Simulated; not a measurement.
Input:

Input:
```yaml
crystal:
  periodic: [false, false, false]
  atoms:
    - {symbol: Ag, position_ang: [-0.00000000, -0.00000000, -0.32092593]}
    - {symbol: F, position_ang: [0.00000000, 0.00000000, 1.67594652]}
basis:
  gaussian:
    orbitals: def2-TZVP
hamiltonian:
  xc: {name: wB97X-V}
relax: {f_tol: 0.003, max_steps: 100}
```

**Question.** What final total energy does it print?

**Answer.** -246.79871 Eh (wB97X-V/def2-TZVP). The basis has 71 functions.
